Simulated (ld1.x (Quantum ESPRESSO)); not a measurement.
**Building the RRKJ potential for V (Z = 23) (PBEsol, scalar-relativistic).**

| Item | Value |
| --- | --- |
| Element | vanadium (V) |
| Generator | ld1.x (Quantum ESPRESSO) 7.5 |
| Type | norm-conserving RRKJ (Kleinman–Bylander form) |
| Functional | PBEsol |
| Relativity | scalar-relativistic |
| Frozen core | [Ne] 3s2 |
| Valence charge | 11 |
| Reference configuration | 3p6 3d3.5 4s1.5 4p0 |
| Partial waves | 4s (bound): rc 3.10 bohr; 3p (bound): rc 1.45 bohr; 3d (bound): rc 1.40 bohr |
| Local potential | all-electron potential smoothed inside 2.85 bohr (lloc = -2) |
| Core correction | a·sin(br)/r model core, default radius (core density twice the valence density) |

All-electron outer shells of the reference configuration (PBEsol, scalar-relativistic, ld1.x):

```csv
shell,level (eV),outermost node (bohr),outermost maximum (bohr)
2p,-500.47,–,0.21
3s,-67.98,0.38,0.82
3p,-41.98,0.35,0.85
4s,-4.25,1.18,2.83
3d,-3.62,–,0.91
4p,-1.20,1.31,3.82
```

**Question.** Does the generator finish with these settings?

**Answer.** No. ld1.x (Quantum ESPRESSO) 7.5 stopped with "compute_phi: phi has nodes before r_c": the RRKJ expansion in Bessel functions gave a pseudo-wave with a node inside its radius. Before that it printed "This function has    1 nodes for 0 < r <    3.125".

Timing: the run behind this lasted 0.09 s of wall time on one thread (processor not recorded).
